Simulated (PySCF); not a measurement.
Several orderings of computed values.

Each SMILES stands for a single optimised conformer of the isolated species, non-relativistic unless stated; the electronic structure was computed with PySCF and density fitting.

The conformers computed, where there is a choice (atom-mapped SMILES and torsion angles):
- `[CH3:1][C:2]([CH3:3])([CH3:4])[O:5][SiH2:6][C:7]#[N:8]`: C1–C2–O5–Si6 81°, C2–O5–Si6–C7 -50°
- `[F:1][CH:2]([F:3])[CH:4]=[S:5]`: F1–C2–C4–S5 -122°
- `[CH:1]#[C:2][C:3]#[C:4][C:5]([NH2:6])=[O:7]`: H–N6–C5–C4 0°, H–N6–C5–C4 180°
- `[F:1][C:2]([F:3])([F:4])[C:5]1=[CH:6][SiH2:7][CH:8]=[CH:9]1`: F1–C2–C5–C6 120°
- `[CH2:1]=[C:2]([CH3:3])[C@@H:4]1[C@H:5]2[C@@H:6]([F:7])[C@@H:8]12`: C1–C2–C4–C5 36°
- `[O:1]=[CH:2][c:3]1[cH:4][cH:5][s:6][cH:7]1`: O1–C2–C3–C4 180°
- `[CH3:1][NH:2][SiH2:3][SiH2:4][PH2:5]`: C1–N2–Si3–Si4 -178°, N2–Si3–Si4–P5 171°, H–P5–Si4–Si3 69°, H–P5–Si4–Si3 162°

The conformers of `F[C@@H]1C=CC=CCC1` and `CC1=C(F)[C@@H]2C[C@@H]2C1` aren't listed.

**Question.** Rank by dipole moment, lowest first (PBE0/def2-SVPD at GFN2-xTB geometries).
A. `F[C@H]1[C@@H](F)S1`
B. `C=C(C)[C@@H]1[C@H]2[C@@H](F)[C@@H]12`
C. `CC(C)(C)O[SiH2]C#N`
D. `C#CC#CC(N)=O`
E. `FC(F)C=S`
F. `FC(F)(F)C1=C[SiH2]C=C1`

**Answer.** E (0.56 D), B (1.89 D), A (2.49 D), F (2.82 D), C (3.49 D), D (4.02 D).

**Question.** Rank by lowest triplet excitation (Tamm–Dancoff), highest first (TDA PBE0/def2-SVPD at GFN2-xTB geometries).
A. `C=C(C)[C@@H]1[C@H]2[C@@H](F)[C@@H]12`
B. `c1sccc1C=O`
C. `FC(F)C=S`
D. `C1CC[C@@H](C=CC=1)F`
E. `FC(F)(F)C1=C[SiH2]C=C1`
F. `CC(O[SiH2]C#N)(C)C`

**Answer.** F (5.84 eV), A (4.13 eV), B (3.21 eV), D (2.96 eV), E (2.66 eV), C (1.68 eV).

**Question.** By how much do the two ends of that ranking differ?

**Answer.** By 4.16 eV, between `CC(C)(C)O[SiH2]C#N` and `FC(F)C=S`.

**Question.** Rank by electronic spatial extent ⟨r²⟩ about the centre of nuclear charge, highest first (PBE0/def2-SVPD at GFN2-xTB geometries).
A. `FC(F)C=S`
B. `C#Cc1cnoc1`
C. `FC(F)(F)C1=C[SiH2]C=C1`
D. `C(C)(C)(C)O[SiH2]C#N`

**Answer.** C (1438 bohr²), D (1322 bohr²), B (688 bohr²), A (568 bohr²).

**Question.** Rank by smallest rotational constant, highest first (GFN2-xTB).
A. `CN[SiH2][SiH2]P`
B. `CC(C)(C)O[SiH2]C#N`
C. `C#Cc1cnoc1`
D. `F[C@@H]1S[C@@H]1F`

**Answer.** D (2.746 GHz), C (1.621 GHz), B (0.963 GHz), A (0.789 GHz).

**Question.** Rank by lowest singlet excitation, lowest first (TDDFT PBE0/def2-SVPD at GFN2-xTB geometries).
A. `FC(F)C=S`
B. `C#CC#CC(N)=O`
C. `C#Cc1cnoc1`
D. `CC(C)(C)O[SiH2]C#N`
E. `F[C@@H]1S[C@@H]1F`
F. `c1c(ccs1)C=O`
G. `C=C(C)[C@@H]1[C@H]2[C@@H](F)[C@@H]12`
H. `[C@@H]12C[C@H]2C(=C(C)C1)F`

**Answer.** A (2.27 eV), F (3.74 eV), B (4.07 eV), E (5.43 eV), C (5.67 eV), H (6.03 eV), D (6.47 eV), G (6.60 eV).

**Question.** By how much do the two ends of that ranking differ?

**Answer.** By 4.33 eV, between `C=C(C)[C@@H]1[C@H]2[C@@H](F)[C@@H]12` and `FC(F)C=S`.

**Question.** Rank by static isotropic polarisability, highest first (PBE0/def2-SVPD at GFN2-xTB geometries).
A. `FC(F)C=S`
B. `CN[SiH2][SiH2]P`
C. `C#Cc1cnoc1`
D. `F[C@@H]1C=CC=CCC1`

**Answer.** B (106.4 au), D (81.1 au), C (64.9 au), A (47.1 au).

**Question.** By how much do the two ends of that ranking differ?

**Answer.** By 59.3 au, between `CN[SiH2][SiH2]P` and `FC(F)C=S`.

Run times: 11 timed runs behind this (TDDFT PBE0/def2-SVPD; inputs of 7 to 19 atoms) needed 5.7 s to 2.4 min of wall time each (median 20 s), on one thread of various AMD EPYC, Arm Neoverse and Intel Xeon processors (where recorded). Some hosts were shared with other jobs, which can slow a run.
